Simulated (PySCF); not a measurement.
## Continuum solvent and chemical shifts

Geometry:
```tsv
atom	x (Å)	y (Å)	z (Å)
C1	2.401	-0.084	-0.777
C2	1.421	-0.484	0.041
Si3	0.042	0.630	0.605
C4	-1.623	-0.278	0.247
O5	-1.704	-1.459	0.026
O6	-2.699	0.520	0.300
H7	2.450	0.940	-1.166
H8	3.200	-0.760	-1.099
H9	1.415	-1.525	0.388
H10	0.090	1.938	-0.111
H11	0.063	0.868	2.081
H12	-3.475	-0.044	0.133
```

GIAO PBE0/pcSseg-1 in PySCF 2.14.0 with density-fitted response routines on one PBE0-D3(BJ)/def2-SVP conformer, non-relativistic, equivalent nuclei averaged. Solvents enter as an IEF-PCM continuum (tetrahydrofuran with ε = 7.4, dichloromethane with ε = 8.9) around the gas-phase geometry. Shifts are referred to TMS computed in the same medium.

Gas phase, δ in ppm: C4 183.7, C1 147.7, C2 137.4, Si3 -56.2, H9 6.56, H8 6.49, H7 6.31, H12 6.25, H10/H11 4.59. Dipole moment 1.06 D.

Task: How does each δ change in the continuum?

Result: 
```csv
atoms,environment,"Δδ, tetrahydrofuran","Δδ, dichloromethane"
C4,carbonyl carbon,+4.2,+4.4
C1,terminal =CH2 carbon,+3.7,+3.9
C2,alkene CH,-0.5,-0.5
Si3,"silicon bonded to 2 C, 2 H",+1.1,+1.1
H9,hydrogen on an alkene CH,+0.01,0.00
H8,hydrogen on a terminal =CH2 carbon,+0.19,+0.20
H7,hydrogen on a terminal =CH2 carbon,+0.22,+0.23
H12,hydrogen on an acid hydroxyl oxygen,+0.78,+0.81
H10/H11,hydrogen on a silicon bonded to 2 C,+0.01,+0.01
```

Changes are relative to the gas phase. The dipole moment becomes 1.40 D in tetrahydrofuran, 1.41 D in dichloromethane.

Task: Which of the listed nuclei move most (in ppm), and what does the model miss? (N and O are left out, as their reference compounds move with the solvent too.)

Result: C4 (carbonyl carbon, +4.4 ppm) in dichloromethane. A continuum only polarises the solute; specific hydrogen bonds, the anisotropy of aromatic solvents and changes of geometry or conformer are outside it.

Run times: 3 timed runs behind this (PBE0/pcSseg-1 NMR shielding; inputs of 12 atoms) took 7.4 to 8.3 s of wall time each, on one thread of Arm Neoverse V2 (where recorded). Some hosts were shared with other jobs, which can slow a run.
